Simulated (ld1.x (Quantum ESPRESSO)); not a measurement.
## Configuration tests for Sb (Z = 51) (TM)

ld1.x (Quantum ESPRESSO) 7.5 input, shortened:

```
&input
   title='Sb', zed=51., rel=1, dft='BLYP', iswitch=3,
   config='[Kr] 4d10 5s2 5p3'
 /
 &inputp
   pseudotype=2, tm=.true., lloc=0,
   nlcc=.true.
 /
3
4P  2  1   6.00   0.00  0.95  0.95  0.0
4D  3  2  10.00   0.00  0.85  0.85  0.0
5S  1  0   2.00   0.00  2.00  2.00  0.0
 &test
   configts(1)='4p6 4d10 5s2 5p3'
 /
```

Occupied shells without a wave of their own: 5p. They enter only through the test configuration that unscreens the potential, and ld1.x also counts them in the model core charge.

Energies are relative to the spin-unpolarised reference configuration 4p6 4d10 5s2 5p3; without spin polarisation the order of configurations can differ from experiment.

ld1.x takes every shell without a wave as core, so the model core holds the 5p electrons as well and exchange and correlation see them twice. This cancels in the reference configuration, but the file is broken for other ones, and its errors say nothing about a proper core correction.

```csv
valence configuration,charge,ΔE all-electron (eV),error AE − PS (meV)
4p6 4d10 5s2 5p2,+1,8.197,+2357
4p6 4d10 5s2 5p1,+2,24.110,+5890
4p6 4d10 5s2 5p0,+3,48.580,+10595
4p6 4d9 5s2 5p4,0,31.044,-2803
4p6 4d10 5s2 5p3.3,-0.3,-1.117,-468
4p6 4d9 5s2 5p3,+1,40.499,-176
4p6 4d10 5s0 5p5,0,16.552,-4453
```

These tests converged, but a pseudo level misses the all-electron one widely, so the file describes the atom poorly there or has found another state: 4p6 4d10 5s2 5p2: 5p by 3.0 eV; 4p6 4d10 5s2 5p1: 5p by 4.1 eV; 4p6 4d10 5s2 5p0: 4d by 4.5 eV; 4p6 4d9 5s2 5p4: 5p by 2.0 eV; 4p6 4d10 5s2 5p3.3: 5p by 1.4 eV (a node warning on the way); 4p6 4d9 5s2 5p3: 5p by 3.2 eV; 4p6 4d10 5s0 5p5: 5p by 1.7 eV.

The potential misses its own reference levels by up to 1.8 eV, so it is not fit for use.

Run time: the calculation behind this took 2.3 s (wall time) on one thread (processor not recorded).
